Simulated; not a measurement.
Ce, configuration [Xe] 4f1 5d1 6s2 (the NIST ground configuration).

Calculated with a radial shooting solver on a logarithmic mesh with Libxc functionals: scalar-relativistic Kohn-Sham, PBE, spin-polarised, spherical densities, finite nucleus; open shells are filled with parallel spins first (spin-orbit coupling, left out, can overturn this in heavy ions); Fermi nuclear charge, rms radius 4.8771 fm.

Energy parts (eV):
| part | energy |
|---|---|
| total | -241094.27 |
| kinetic | 255513.51 |
| electron-nucleus | -583984.94 |
| Hartree | 93069.91 |
| exchange-correlation | -5692.75 |

Orbitals (lengths in bohr, moments of r in powers of bohr):
| orbital | occ. | eigenvalue (eV) | <1/r> | <r^4> |
|---|---|---|---|---|
| 1s up | 1 | -40266.40 | 63.34 | 1.776e-06 |
| 1s down | 1 | -40266.40 | 63.34 | 1.776e-06 |
| 2s up | 1 | -6447.341 | 14.60 | 0.0002931 |
| 2s down | 1 | -6447.313 | 14.60 | 0.0002931 |
| 2p up | 3 | -5774.551 | 13.83 | 0.0002145 |
| 2p down | 3 | -5774.530 | 13.83 | 0.0002145 |
| 3s up | 1 | -1388.410 | 5.300 | 0.01191 |
| 3s down | 1 | -1388.150 | 5.300 | 0.01190 |
| 3p up | 3 | -1174.403 | 5.018 | 0.01245 |
| 3p down | 3 | -1174.143 | 5.019 | 0.01244 |
| 3d up | 5 | -870.3086 | 4.760 | 0.01034 |
| 3d down | 5 | -870.0946 | 4.760 | 0.01033 |
| 4s up | 1 | -281.2359 | 2.211 | 0.3051 |
| 4s down | 1 | -280.4630 | 2.211 | 0.3049 |
| 4p up | 3 | -211.3757 | 2.039 | 0.4004 |
| 4p down | 3 | -210.5966 | 2.039 | 0.4002 |
| 4d up | 5 | -110.8059 | 1.778 | 0.6714 |
| 4d down | 5 | -110.0147 | 1.778 | 0.6710 |
| 4f up | 1 | -5.7110 | 1.208 | 7.887 |
| 4f down | 0 | -4.9071 | 1.207 | 8.302 |
| 5s up | 1 | -40.9051 | 0.8720 | 9.845 |
| 5s down | 1 | -40.1230 | 0.8719 | 9.854 |
| 5p up | 3 | -23.5466 | 0.7432 | 18.95 |
| 5p down | 3 | -22.7703 | 0.7429 | 19.09 |
| 5d up | 1 | -3.3265 | 0.4541 | 207.3 |
| 5d down | 0 | -2.7038 | 0.4412 | 258.6 |
| 6s up | 1 | -3.8983 | 0.2927 | 677.4 |
| 6s down | 1 | -3.5371 | 0.2839 | 767.9 |

The highest occupied level is 5d up at -3.326 eV. The configuration is held as typed, so some empty levels lie below it. Spin moment in Bohr magnetons: 2. The spin density at the nucleus is 0.146 e/bohr^3 (1s 0.007, 2s -0.138, 3s -1.274, 4s -0.108, 5s 0.128, 6s 1.531).

Cost: the run behind this took 0.37 s of wall time on one thread (processor not recorded).
